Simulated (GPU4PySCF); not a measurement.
Al2(mu-NH2)2(OMe)4 (C₄H₁₆Al₂N₂O₄), SMILES C[O][Al]([O]C)[NH2].[NH2][Al]([O]C)[O]C (of the two monomers; the molecule is their bridged dimer), neutral, multiplicity 1.

Geometry: PBE-D3(BJ)/def2-TZVP. The isomer is the one that the SMILES or the coordinates give; other isomers of the formula were not compared. Other conformers were not sampled.

Method: PBE-D3(BJ)/def2-TZVP run with GPU4PySCF.

Frequencies are harmonic and unscaled.

Computed harmonic wavenumbers and intensities:
| mode | ν (cm⁻¹) | IR (km/mol) | moving atoms (share of kinetic energy) |
|---|---|---|---|
| 1 | 25 | 0.4 | C 52 %, H 27 %, O 10 % |
| 2 | 33 | 0.3 | H 59 %, C 36 % |
| 3 | 34 | 0.0 | H 55 %, C 41 % |
| 4 | 40 | 0.0 | H 68 %, O 16 %, C 11 % |
| 5 | 45 | 0.8 | H 75 %, O 10 %, C 9 % |
| 6 | 52 | 1.7 | C 49 %, H 44 % |
| 7 | 52 | 2.1 | H 45 %, C 28 %, O 15 % |
| 8 | 54 | 0.1 | H 71 %, C 27 % |
| 9 | 55 | 0.0 | H 53 %, O 22 %, C 16 % |
| 10 | 56 | 0.0 | H 54 %, C 35 % |
| 11 | 92 | 0.0 | C 33 %, O 30 %, H 26 %, N 12 % |
| 12 | 100 | 0.0 | Al 32 %, O 31 %, H 17 %, C 17 % |
| 13 | 114 | 28.2 | O 51 %, C 20 %, H 19 % |
| 14 | 114 | 12.2 | O 75 %, C 12 %, H 12 % |
| 15 | 120 | 0.0 | O 51 %, C 27 %, H 14 % |
| 16 | 174 | 0.0 | O 58 %, H 14 %, C 11 %, N 10 % |
| 17 | 184 | 0.0 | N 31 %, H 27 %, O 26 %, C 14 % |
| 18 | 209 | 0.3 | H 43 %, N 30 %, O 12 %, C 9 % |
| 19 | 234 | 45.9 | O 46 %, N 22 %, Al 17 %, H 11 % |
| 20 | 262 | 0.0 | Al 43 %, O 31 %, H 12 %, N 11 % |
| 21 | 277 | 52.9 | O 58 %, N 15 %, Al 14 %, H 8 % |
| 22 | 374 | 0.0 | O 54 %, Al 33 % |
| 23 | 476 | 0.0 | N 59 %, Al 31 %, H 9 % |
| 24 | 491 | 34.3 | N 41 %, O 28 %, H 17 %, C 9 % |
| 25 | 528 | 0.0 | H 69 %, N 29 % |
| 26 | 564 | 0.0 | N 67 %, O 13 %, H 12 % |
| 27 | 595 | 12.3 | H 40 %, N 31 %, Al 11 %, C 9 %, O 8 % |
| 28 | 617 | 142.1 | Al 40 %, N 40 %, H 16 % |
| 29 | 629 | 130.3 | Al 46 %, O 22 %, H 15 %, C 14 % |
| 30 | 680 | 0.0 | Al 54 %, N 14 %, O 14 %, C 13 % |
| 31 | 686 | 0.0 | H 36 %, Al 27 %, O 20 %, C 17 % |
| 32 | 745 | 1.6 | H 99 % |
| 33 | 784 | 295.5 | Al 51 %, H 16 %, O 15 %, C 12 % |
| 34 | 795 | 0.0 | H 79 %, N 19 % |
| 35 | 815 | 566.7 | H 72 %, N 24 % |
| 36 | 836 | 0.0 | H 66 %, Al 26 % |
| 37 | 1121 | 95.7 | O 35 %, C 32 %, H 31 % |
| 38 | 1121 | 371.4 | O 36 %, C 33 %, H 30 % |
| 39 | 1122 | 303.7 | O 34 %, H 32 %, C 32 % |
| 40 | 1129 | 0.1 | H 42 %, C 29 %, O 28 % |
| 41 | 1144 | 1.5 | H 77 %, C 18 % |
| 42 | 1144 | 2.0 | H 77 %, C 18 % |
| 43 | 1144 | 1.6 | H 77 %, C 19 % |
| 44 | 1144 | 0.9 | H 77 %, C 19 % |
| 45 | 1170 | 289.8 | H 49 %, O 26 %, C 25 % |
| 46 | 1172 | 0.0 | H 47 %, O 27 %, C 24 % |
| 47 | 1173 | 266.3 | H 46 %, O 28 %, C 25 % |
| 48 | 1177 | 0.0 | H 37 %, O 35 %, C 27 % |
| 49 | 1435 | 0.0 | H 89 %, C 8 % |
| 50 | 1435 | 8.1 | H 89 %, C 8 % |
| 51 | 1438 | 17.6 | H 89 %, C 10 % |
| 52 | 1439 | 0.0 | H 89 %, C 10 % |
| 53 | 1445 | 0.2 | H 95 % |
| 54 | 1445 | 1.7 | H 95 % |
| 55 | 1446 | 3.1 | H 96 % |
| 56 | 1446 | 0.2 | H 96 % |
| 57 | 1452 | 1.6 | H 96 % |
| 58 | 1453 | 7.4 | H 96 % |
| 59 | 1453 | 0.0 | H 96 % |
| 60 | 1453 | 0.0 | H 96 % |
| 61 | 1517 | 99.4 | H 91 %, N 9 % |
| 62 | 1529 | 0.0 | H 93 % |
| 63 | 2898 | 6.3 | H 97 % |
| 64 | 2898 | 171.0 | H 97 % |
| 65 | 2899 | 275.6 | H 97 % |
| 66 | 2901 | 0.7 | H 97 % |
| 67 | 2943 | 28.5 | H 91 %, C 9 % |
| 68 | 2944 | 158.8 | H 91 %, C 9 % |
| 69 | 2946 | 46.3 | H 91 %, C 9 % |
| 70 | 2946 | 18.6 | H 91 %, C 9 % |
| 71 | 2971 | 40.7 | H 91 %, C 9 % |
| 72 | 2971 | 122.1 | H 91 %, C 9 % |
| 73 | 2971 | 6.0 | H 91 %, C 9 % |
| 74 | 2972 | 52.1 | H 91 %, C 9 % |
| 75 | 3425 | 32.9 | H 96 % |
| 76 | 3426 | 0.0 | H 96 % |
| 77 | 3503 | 45.4 | H 92 %, N 8 % |
| 78 | 3504 | 0.2 | H 92 %, N 8 % |
